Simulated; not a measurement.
Compare A (`C/N=C\B1C[SiH2]1`) with its isomer B (`BC1(C)[SiH2]C1=N`).

Program: an electronic-structure code. Geometries: PBE0-D4/def2-TZVP. ΔE: electronic, gas phase. CCSD(T)/CBS is the MP2 limit (def2-TZVPP, def2-QZVPP) plus CCSD(T) − MP2 in def2-TZVPP, frozen cores. Functionals use def2-TZVPP. One conformer a species, not always the lowest.

Question: Which is lower in electronic energy at CCSD(T)/CBS, and by how much? (Estimate.)

Answer: the program gave: B, by 30.8 kJ/mol.

Question: Give E(B) − E(A) in kJ/mol with ωB97M-V, PBE-D4, CCSD/def2-TZVPP, MP2/def2-TZVPP, CCSD(T)/def2-TZVPP, HF/def2-TZVPP, r2SCAN-D4. (Estimate.)

Answer: the program gave: ωB97M-V -32.9, PBE-D4 -32.6, CCSD/def2-TZVPP -26.4, MP2/def2-TZVPP -41.2, CCSD(T)/def2-TZVPP -30.7, HF/def2-TZVPP -10.2, r2SCAN-D4 -31.1. None reverses the order clearly.

Largest T1 diagnostic: 0.014.

The D4 term adds −7.1 kJ/mol with B3LYP and −3.6 kJ/mol with PBE0; it sums over pairs of atoms, weighted by their polarisabilities, and B3LYP, whose exchange is more repulsive, gets the larger term. In def2-TZVPP, CCSD(T) changes the Hartree–Fock value by −20.6 kJ/mol (the triples alone add −4.4 kJ/mol) and MP2 changes it by −31.0 kJ/mol.

B3LYP here is the variant with VWN-RPA as its local correlation; programs differ in this.

Wall times of runs on species here (14 atoms): PBE-D4/def2-TZVPP single point (2 runs), 2.9 to 3.1 s each; r2SCAN-D4/def2-TZVPP single point (2 runs), 5 to 6 s each; MP2/def2-QZVPP single point (2 runs), 31 to 41 s each; CCSD(T)/def2-TZVPP single point (2 runs), 7.9 to 17 min each. They ran on 4 threads of Arm Neoverse V2 or Intel Xeon Platinum 8375C. The hosts were shared, and the program was a development build.
